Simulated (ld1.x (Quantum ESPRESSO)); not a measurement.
**Pseudopotential generation for Os (Z = 76): PAW, PBE, scalar-relativistic.**

* Element: osmium
* Generator: ld1.x (Quantum ESPRESSO) 7.5
* Type: PAW
* Functional: PBE
* Relativity: scalar-relativistic
* Frozen core: [Kr] 4d10 4f14
* Valence charge: 16
* Reference configuration: 5s2 5p6 5d6 6s1 6p1
* Partial waves: 5s (bound): rcut 1.30, rcutus 1.55 bohr; 6s (bound): rcut 1.30, rcutus 1.55 bohr; 5p (bound): rcut 1.55, rcutus 1.90 bohr; 6p (bound): rcut 1.55, rcutus 1.90 bohr; 5d (bound): rcut 1.85, rcutus 2.35 bohr; 5d channel at 1.1 Ry: rcut 1.85, rcutus 2.35 bohr
* Local potential: all-electron potential smoothed inside 1.20 bohr (lloc = -1)
* Core correction: Bessel-smoothed model core inside 0.85 bohr
* Augmentation charge: PSQ, inside the norm-conserving radii

All-electron outer shells of the reference configuration (PBE, scalar-relativistic, ld1.x):

```tsv
shell	level (eV)	outermost node (bohr)	outermost maximum (bohr)
4d	-274.65	0.21	0.44
5s	-93.35	0.51	0.91
4f	-53.77	–	0.40
5p	-52.65	0.55	1.03
5d	-7.92	0.60	1.36
6s	-7.36	1.20	2.45
6p	-2.12	1.43	3.43
```

Problem. Does the generator finish with these settings?

Solution. No. ld1.x (Quantum ESPRESSO) 7.5 stopped with "new_paw_hamiltonian: negative rho": the spherical valence density built from the smooth waves and the augmentation charge turned negative at some radius.

The run behind this lasted 0.17 s of wall time on one thread (processor not recorded).
